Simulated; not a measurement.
A set of 12 reactions (substitution), with CCSD(T)/CBS values in kJ/mol:

```tsv
reaction	ΔE
`CC(C)C(C)C(C)C` + `[OH][SnH]([OH])[Br]` → `C[O][SnH]([OH])[Br]` + `CC(C)CC(C)C`	46.4
`C=N/C(O)=N\C` + `[OH][Ti]([Cl])([Cl])[Cl]` → `C[O][Ti]([Cl])([Cl])[Cl]` + `C=NC(=N)O`	-1.1
`C=CCCC` + `NC(O)O` → `CNC(O)O` + `C=CCC`	37.5
`CS[SiH](O)F` + `NBS` → `CNBS` + `O[SiH](F)S`	19.6
`CO[CH2][SbH2]` + NH₃ → `COCN` + `[SbH3]`	16.9
`[SeH]C1O[SiH2]1` + HCl → `ClC1O[SiH2]1` + H₂Se	18.6
`B[N]([GeH3])C=C` + `[NH2][GeH3]` → `C=C[NH][GeH3]` + `B[NH][GeH3]`	2.0
`C[O][Sn]([OH])([F])[F]` + `C[O][Ge]([OH])([O]C)[O]C` → `C[O][Ge]([O]C)([O]C)[O]C` + `[OH][Sn]([OH])([F])[F]`	-4.4
`CC(F)OCCF` + `COB(O)Br` → `COB(Br)OC` + `FCCOCF`	75.6
`C[NH][Al]([F])[F]` + `CB(F)[SeH]` → `C[Se]B(C)F` + `[NH2][Al]([F])[F]`	-40.9
`FCC(F)(F)C(F)(F)F` + `O=CO` → `O=COC(F)(F)F` + `FCC(F)F`	18.4
`N=C(F)CO` + `C=N` → `C=NCO` + `N=CF`	22.6
```

Program: an electronic-structure code. Geometries: PBE0-D4/def2-TZVP. ΔE: electronic, gas phase. CCSD(T)/CBS adds triple-zeta CCSD(T) − MP2 to the extrapolated MP2 energy (def2 sets, frozen cores). This one scheme is used for every species. Functionals use def2-TZVPP. B3LYP here is the variant with VWN-RPA as its local correlation; programs differ in this. Elements past krypton have def2 core potentials. For Br, Ge, Sb, Se, Sn, Ti outer-core shells are correlated without core-valence functions, which leaves a few kJ/mol of doubt a bond. Scalar relativity is left out up to krypton. One conformer a species, not always the lowest.

Problem. Give the mean, mean absolute and largest difference (level minus CCSD(T)/CBS, kJ/mol) for: PBE-D4, B3LYP-D4, B2PLYP, PBE, r2SCAN, B3LYP, MP2/def2-TZVPP, SCS-MP2/def2-TZVPP, CCSD/def2-TZVPP, HF/def2-QZVPP, MP2/def2-QZVPP, SCS-MP2/def2-QZVPP, MP2/CBS(def2), CCSD/CBS(def2). (An estimate is asked.)

Solution. The program gave:
| level | mean | mean absolute | largest |
| --- | --- | --- | --- |
| PBE-D4 | -2.2 | 3.6 | -9.5 |
| B3LYP-D4 | -3.8 | 4.5 | -9.3 |
| B2PLYP | -3.9 | 4.7 | -9.8 |
| PBE | -3.5 | 5.2 | -11.9 |
| r2SCAN | -2.5 | 3.5 | -11.9 |
| B3LYP | -5.9 | 7.6 | -18.2 |
| MP2/def2-TZVPP | 0.2 | 2.0 | 6.2 |
| SCS-MP2/def2-TZVPP | -2.1 | 2.6 | -5.0 |
| CCSD/def2-TZVPP | -2.4 | 3.1 | -9.5 |
| HF/def2-QZVPP | -9.0 | 11.3 | -24.8 |
| MP2/def2-QZVPP | 1.2 | 2.4 | 6.0 |
| SCS-MP2/def2-QZVPP | -1.1 | 1.6 | -3.3 |
| MP2/CBS(def2) | 2.0 | 3.1 | 7.3 |
| CCSD/CBS(def2) | -0.6 | 1.2 | -2.6 |

The largest T1 diagnostic in the set is 0.024, for `[OH][Ti]([Cl])([Cl])[Cl]` (customary mark 0.02).

CCSD(T)/CBS is a level of theory with its own doubt, and the functionals carry their triple-zeta basis error, so these figures describe this set and don't rank the functionals.

Wall-clock times of runs on species here (2 to 26 atoms): PBE-D4/def2-TZVPP single point (48 runs), 0.25 to 17 s each on 2 to 8 threads, plus one NVIDIA H100 GPU for 8 of the runs; B3LYP-D4/def2-TZVPP single point (48 runs), 0.25 to 16 s each on 2 to 8 threads, plus one NVIDIA H100 GPU for 8 of the runs; PBE0-D4/def2-TZVP relaxation (48 runs), 0.65 to 95 s each on 2 to 8 threads, plus one NVIDIA H100 GPU for 12 of the runs; PBE0-D4/def2-TZVP vibrational analysis (35 runs), 1.5 s to 5.4 min each on 2 to 8 threads, plus one NVIDIA H100 GPU for 4 of the runs. They ran on various AMD EPYC, Arm Neoverse and Intel Xeon processors (where recorded). Some hosts and some GPUs were shared, so the times are rough. The program was a development build.
